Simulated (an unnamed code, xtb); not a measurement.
PBE against B3LYP (VWN5) for [C3H9GeO3]+, multiplicity 1. Each level is taken at its own relaxed geometries (xtb for GFN2-xTB; the unnamed code for the rest; where no basis is named, def2-SVP; DFT functionals carry a dispersion term only where D3 is named).

The structure compared is the lowest at B3LYP (VWN5) among those that both levels reach and that pass the checks made (modes over 15 cm⁻¹, clear bonding, no singlet with degenerate open orbitals and, where defined, T1 under 0.022 for singlets or 0.03 for open shells and <S²> within 0.1 of the pure value). Its geometry at B3LYP (VWN5):

```xyz
16

C     -2.6217    -0.1958     1.0754
O     -1.6124     0.4837     0.2719
Ge    -0.0012    -0.0024    -0.0033
O      1.0179     0.9452    -0.9889
C      0.6748     2.1638    -1.7121
O      0.6072    -1.4047     0.7524
C      1.9458    -1.9704     0.6331
H     -3.3611    -0.6298     0.3884
H     -2.1816    -0.9784     1.7091
H     -3.0927     0.5766     1.6978
H     -0.2917     2.5739    -1.3876
H      1.4801     2.8819    -1.5076
H      0.6480     1.9215    -2.7833
H      2.2768    -2.2000     1.6547
H      1.8673    -2.8949     0.0448
H      2.6450    -1.2702     0.1552
```
Charge +1, spin multiplicity 1.

```csv
quantity,GFN2-xTB,PBE,B3LYP (VWN5),PBE − B3LYP (VWN5)
mean C–H bond (Å),1.090,1.107,1.099,+0.008
mean O–C bond (Å),1.439,1.460,1.458,+0.002
mean O–Ge bond (Å),1.694,1.726,1.705,+0.021
highest mode (cm⁻¹),3002,3113,3177,-64
harmonic zero-point energy (kcal/mol),74.68,76.63,78.87,-2.23
```

The ab initio and DFT runs are restricted. B3LYP (VWN5) started from a stationary point reached with GFN2-xTB; PBE started from a stationary point reached with GFN2-xTB. Only some starts were tried; other isomers or loose complexes may lie lower. Modes are matched by rank, not by symmetry. 

B3LYP (VWN5) is itself an approximate functional, so these are differences between two approximations. Differences are taken before rounding.
Bonds are judged by distance (1.2 times the sum of covalent radii, 1.32 for bridging hydrogen, 1.5 where pieces are held stiffly; atoms across a flat four-ring of two O, N, S or halogen bridges, and doubly bridged s-block atoms, are not joined).
